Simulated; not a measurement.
Consider the ligand exchange at the Si–S bond: `F[Si](Cl)(Cl)S[SiH2]Cl` + `C[NH][GeH2][Cl]` → `C[N]([SiH2]Cl)[GeH2][Cl]` + `F[Si](S)(Cl)Cl`.

Program: an electronic-structure code. Geometries: PBE0-D4/def2-TZVP. ΔE: electronic, gas phase. CCSD(T)/CBS adds triple-zeta CCSD(T) − MP2 to the extrapolated MP2 energy (def2 sets, frozen cores). This one scheme is used for every species. Functionals use def2-TZVPP. B3LYP here is the variant with VWN-RPA as its local correlation; programs differ in this. For Ge outer-core shells are correlated without core-valence functions, which leaves a few kJ/mol of doubt a bond. Scalar relativity is left out up to krypton. One conformer a species, not always the lowest.

`F[Si](Cl)(Cl)S[SiH2]Cl`:

```xyz
9

F    -0.593    2.221   -0.261
Si   -1.340    0.845   -0.042
Cl   -3.187    1.245    0.675
Cl   -1.462   -0.036   -1.861
S    -0.341   -0.333    1.382
Si    1.437   -0.777    0.271
Cl    1.269   -2.544   -0.739
H     1.709    0.300   -0.703
H     2.507   -0.920    1.278
```

`C[NH][GeH2][Cl]`:

```xyz
10

C    -1.177   -0.401   -0.686
N    -0.320   -0.531    0.478
Ge    1.049    0.633    0.724
Cl    2.507    0.534   -0.892
H    -0.703   -0.712   -1.625
H    -2.088   -0.990   -0.549
H    -1.484    0.643   -0.800
H    -0.074   -1.492    0.667
H     0.493    2.058    0.678
H     1.797    0.257    2.005
```

`C[N]([SiH2]Cl)[GeH2][Cl]`:

Cartesian coordinates in Å:
```
C -0.406 -0.963 1.116
N -0.091 -0.027 0.038
Si -0.911 -0.144 -1.452
Cl -0.267 -1.738 -2.599
Ge 1.319 1.102 0.321
Cl 0.745 2.485 1.879
H 0.345 -1.755 1.205
H -0.479 -0.443 2.075
H -1.372 -1.441 0.932
H -2.352 -0.390 -1.216
H -0.644 1.084 -2.230
H 2.519 0.331 0.885
H 1.593 1.898 -0.954
```

`F[Si](S)(Cl)Cl`:

Cartesian coordinates in Å:
```
F -1.395 -0.360 0.980
Si -0.104 -0.411 0.068
S 0.058 1.300 -1.138
Cl -0.260 -2.004 -1.166
Cl 1.463 -0.634 1.334
H 0.238 2.110 -0.079
```

Q: Is it downhill or uphill in electronic energy at CCSD(T)/CBS, and by how much? (An estimate is asked.)

A: The calculation gave: Downhill: ΔE = -4.9 kJ/mol.

Q: What do these levels give: PBE-D4, B3LYP-D4, ωB97M-V, B2PLYP, r2SCAN, PBE0, B3LYP, HF/def2-TZVPP, SCS-MP2/def2-TZVPP, HF/def2-QZVPP, MP2/def2-QZVPP, HF/CBS(def2)? (An estimate is asked.)

A: The calculation gave: PBE-D4 7.1, B3LYP-D4 -2.6, ωB97M-V -3.7, B2PLYP -6.2, r2SCAN 1.5, PBE0 3.4, B3LYP -4.1, HF/def2-TZVPP -11.6, SCS-MP2/def2-TZVPP -10.0, HF/def2-QZVPP -12.5, MP2/def2-QZVPP -4.7, HF/CBS(def2) -12.6 kJ/mol.

Largest T1 diagnostic among the species: 0.011.

Wall-clock times of runs on species here (6 to 13 atoms): PBE0-D4/def2-TZVPP single point (4 runs), 2.3 to 9 s each on 2 to 4 threads, plus one NVIDIA H100 GPU for 2 of the runs; MP2/def2-QZVPP single point (3 runs), 5.5 to 16 s each on 2 to 4 threads, plus one NVIDIA H100 GPU for 2 of the runs; B97M-V/def2-TZVPP single point (2 runs), 6.5 to 25 s each on 2 to 4 threads; PBE0-D4/def2-TZVP vibrational analysis, 1.8 min on 4 threads. They ran on AMD EPYC 7R13 or Intel Xeon at 2.8 GHz (where recorded). Some hosts and some GPUs were shared with other jobs. The program was a development build.
